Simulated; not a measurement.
Species: Cm. Configuration: [Rn] 5f7 6d1 7s2.

Method: scalar-relativistic Kohn-Sham, LDA (Slater exchange, Perdew-Wang correlation), spin-polarised, spherical densities, finite nucleus; open shells are filled with parallel spins first (spin-orbit coupling, left out, can overturn this in heavy ions); Fermi nuclear charge, rms radius 5.8153 fm; computed with a radial shooting solver on a logarithmic mesh with Libxc functionals.

Energy parts (eV):
| part | energy |
|---|---|
| total | -848568.76 |
| kinetic | 1015041.95 |
| electron-nucleus | -2163948.04 |
| Hartree | 313805.19 |
| exchange-correlation | -13467.87 |

Orbitals (lengths in bohr, moments of r in powers of bohr):
orbital  occ.  eigenvalue (eV)   <1/r>
1s down     1        -128608.3   132.5
1s up       1        -128608.3   132.5
2s up       1        -24452.65   31.27
2s down     1        -24452.59   31.27
2p up       3        -20020.96   25.51
2p down     3        -20020.90   25.51
3s up       1        -6261.294   11.48
3s down     1        -6260.485   11.48
3p up       3        -5043.152   9.875
3p down     3        -5042.312   9.876
3d up       5        -4050.053   9.117
3d down     5        -4049.368   9.117
4s up       1        -1636.473   5.028
4s down     1        -1635.867   5.028
4p up       3        -1238.970   4.374
4p down     3        -1238.407   4.374
4d up       5        -861.6939   3.950
4d down     5        -861.0734   3.951
4f up       7        -470.4226   3.613
4f down     7        -469.5612   3.613
5s up       1        -374.1714   2.303
5s down     1        -371.5015   2.311
5p up       3        -248.3661   1.974
5p down     3        -245.0415   1.981
5d up       5        -122.2400   1.650
5d down     5        -118.3560   1.656
6s up       1         -57.3673  0.9890
6s down     1         -53.6401  0.9789
6p up       3         -27.0992  0.7751
6p down     3         -24.2067  0.7584
5f up       7          -8.2183   1.097
7s up       1          -4.9511  0.3355
5f down     0          -4.3832   1.072
7s down     1          -4.2169  0.3174
6d up       1          -2.6058  0.4306
6d down     0          -1.4396  0.3791

The highest occupied level is 6d up at -2.606 eV. The configuration is held as typed, so some empty levels lie below it. The spin density at the nucleus is 1.51 e/bohr^3 (1s 0.05, 2s -4.56, 3s -18.81, 4s 13.85, 5s -76.22, 6s 56.05, 7s 31.16). The electron density at the nucleus is 9.607e+06 e/bohr^3 (large components only). The density falls to 0.001 e/bohr^3 at r = 5.19 bohr. For comparison, the ionisation energy in NIST's Atomic Spectra Database is 5.992 eV (measured). In exact Kohn-Sham theory the highest level is minus the ionisation energy, but local and semilocal functionals leave it too shallow, through self-interaction and a potential that decays too fast; potentials with the right tail come closer. Spin moment in Bohr magnetons: 8. Summed over all electrons, <r^2> = 96.41 bohr^2, which gives a Langevin (diamagnetic) susceptibility term of -76.4 x 10^-6 cm^3/mol.

The calculation behind this took 0.27 s of wall time on one thread (processor not recorded).
